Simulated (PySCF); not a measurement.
IAO charges from PBE0/pcSseg-1 densities (PySCF) at GFN2-xTB geometries, gas phase, one conformer each. Species are given as SMILES. The IAO scheme counts the electrons in orthogonalised intrinsic atomic orbitals, a minimal basis polarised so that it spans the occupied orbitals exactly.

Q: For each of these, name the hydrogen and the heavy atom of highest charge and the atom of lowest charge, and give the mean charge of the hydrogens: `[CH3:1][c:2]1[n:3][n:4][s:5][c:6]1[CH:7]1[CH2:8][CH2:9]1`; `[CH2:1]=[CH:2][CH2:3][Si@H:4]([PH2:5])[Si:6]([F:7])([F:8])[F:9]`; `[CH3:1][c:2]1[n:3][s:4][n:5][c:6]1[CH:7]1[CH2:8][CH2:9]1`; `[CH3:1][O:2][C@@H:3]1[CH2:4][C@@H:5]([C:6]#[N:7])[CH2:8][SiH2:9]1`; `[CH3:1][CH2:2][n:3]1[n:4][c:5]([F:6])[cH:7][c:8]1[C:9]([F:10])([F:11])[F:12]`; `[CH2:1]=[CH:2][CH2:3][Si:4]([OH:5])([OH:6])[CH2:7][CH2:8][OH:9]`; `[CH2:1]=[CH:2][C@@H:3]([CH2:4][CH3:5])[O:6][SiH2:7][C:8]#[N:9]`.

A: 
```csv
SMILES,H of highest charge,its q (e),heavy atom of highest charge,its q (e),atom of lowest charge,its q (e),mean q of all H (e)
Cc1nnsc1C1CC1,H on C1 (methyl hydrogen),+0.173,S5 (ring sulfur),+0.430,C1 (benzylic-type carbon),-0.436,+0.158
C=CC[Si@H](P)[Si](F)(F)F,H on C3 (methylene hydrogen),+0.164,Si6 (fluorine-bound silicon),+1.531,"F9, F7 or F8 (silicon-bound fluorine)",-0.523,+0.089
Cc1nsnc1C1CC1,H on C1 (methyl hydrogen),+0.173,S4 (ring sulfur),+0.662,N5 (pyridine-type nitrogen),-0.483,+0.158
CO[C@@H]1C[C@@H](C#N)C[SiH2]1,H on C5 (methine hydrogen),+0.174,Si9 (SiH2 silicon),+0.751,C8 (sp3 carbon bound to silicon),-0.534,+0.099
CCn1nc(F)cc1C(F)(F)F,H on C7 (aromatic hydrogen),+0.187,C9 (CF3 carbon),+0.800,C1 (methyl carbon),-0.428,+0.163
C=CC[Si](O)(O)CCO,H on O5 (hydroxyl hydrogen),+0.368,Si4 (oxygen-bound silicon),+1.435,O6 (silanol oxygen),-0.805,+0.200
C=C[C@@H](CC)O[SiH2]C#N,H on C1 (vinylic hydrogen),+0.162,Si7 (oxygen-bound silicon),+1.013,O6 (silyl ether oxygen),-0.639,+0.095
```

'Or' marks atoms within 0.002 e of each other.

Run times: 7 timed runs behind this (PBE0/pcSseg-1 NMR shielding; inputs of 17 to 21 atoms) needed 33 s to 2.2 min of wall time each (median 78 s), on one thread of various AMD EPYC and Arm Neoverse processors (where recorded). Some hosts were shared with other jobs.
